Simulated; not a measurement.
Input (CCSD(T)/aug-cc-pVDZ):

Input:
```yaml
crystal:
  periodic: [false, false, false]
  atoms:
    - {symbol: C, position_ang: [1.58735532, 1.00250970, 0.74862223]}
    - {symbol: C, position_ang: [0.60003846, 0.34711470, 0.36065882]}
    - {symbol: C, position_ang: [-0.51716083, -0.45249610, 0.06311566]}
    - {symbol: O, position_ang: [-1.14520493, -0.53716195, -0.99400345]}
    - {symbol: H, position_ang: [-0.85975827, -1.08547426, 0.91764740]}
basis:
  gaussian:
    orbitals: aug-cc-pVDZ
total_charge: -1
magnetization: {spin_polarized: false}
correlation: {method: ccsd_t, electrons: outside_noble_gas}
output: {forces: true}
```

Output:

```
Functional definition: HF
integrals: 0.14 GiB planned
1022 factors; integrals over basis functions are off by at most 9.6e-4 eV
mean field: 0.27 GiB planned
mean field evaluation 1: about -5139.3425 eV, gradient 3.2e1 eV
mean field evaluation 2: about -5139.3434 eV, gradient 3.2e1 eV
mean field evaluation 4: about -5142.4647 eV, gradient 4.2e0 eV
mean field evaluation 8: about -5142.5429 eV, gradient 3.2e-1 eV
mean field evaluation 16: about -5142.4636 eV, gradient 4.2e0 eV
mean field evaluation 32: about -5131.2489 eV, gradient 2.1e0 eV
mean field -5142.54398539 eV, -188.9850057216 hartree, gradient 3.0e-6 eV, S^2 0.000000; 1 other end points of the search recorded, 0 dependent functions left out
4 core orbitals not correlated
reference -5142.54398539 eV, -188.9850057216 hartree; 10, 10 occupied and 87, 87 virtual orbitals, 1022 factors
densities: 0.62 GiB planned
second order -15.90717151 eV of doubles, -0.00000000 eV of singles
coupled cluster: 0.43 GiB planned
cycle   1  -15.57707897 eV  change    3.3e-1 eV  update   1.3e-1
cycle   2  -16.10930351 eV  change   -5.3e-1 eV  update   4.3e-2
cycle   3  -16.25945497 eV  change   -1.5e-1 eV  update   2.4e-2
cycle   4  -16.25633903 eV  change    3.1e-3 eV  update   7.4e-3
cycle   5  -16.25249656 eV  change    3.8e-3 eV  update   3.8e-3
cycle   6  -16.25408818 eV  change   -1.6e-3 eV  update   1.3e-3
cycle   7  -16.25378091 eV  change    3.1e-4 eV  update   6.5e-4
cycle   8  -16.25346496 eV  change    3.2e-4 eV  update   2.7e-4
cycle   9  -16.25353464 eV  change   -7.0e-5 eV  update   1.1e-4
cycle  10  -16.25358652 eV  change   -5.2e-5 eV  update   5.0e-5
cycle  11  -16.25353187 eV  change    5.5e-5 eV  update   1.9e-5
cycle  12  -16.25354773 eV  change   -1.6e-5 eV  update   8.5e-6
cycle  13  -16.25355101 eV  change   -3.3e-6 eV  update   3.6e-6
coupled cluster: 0.43 GiB planned
perturbative correction -0.81290738 eV, -0.0298737950 hartree
the calculation of the forces begins
Total energy: -5159.61044378 eV, -189.6121864992 hartree
Atom 0 at     1.587355     1.002510     0.748622 Å, force     2.250977     1.479082     0.921462 eV/Å
Atom 1 at     0.600038     0.347115     0.360659 Å, force    -1.265222    -0.738636    -0.744081 eV/Å
Atom 2 at    -0.517161    -0.452496     0.063116 Å, force    -0.204214    -0.488372     0.780263 eV/Å
Atom 3 at    -1.145205    -0.537162    -0.994003 Å, force    -0.664678    -0.069500    -1.167816 eV/Å
Atom 4 at    -0.859758    -1.085474     0.917647 Å, force    -0.116863    -0.182575     0.210172 eV/Å
Dipole moment:    -0.827023    -0.649792    -0.079120 e Å
```
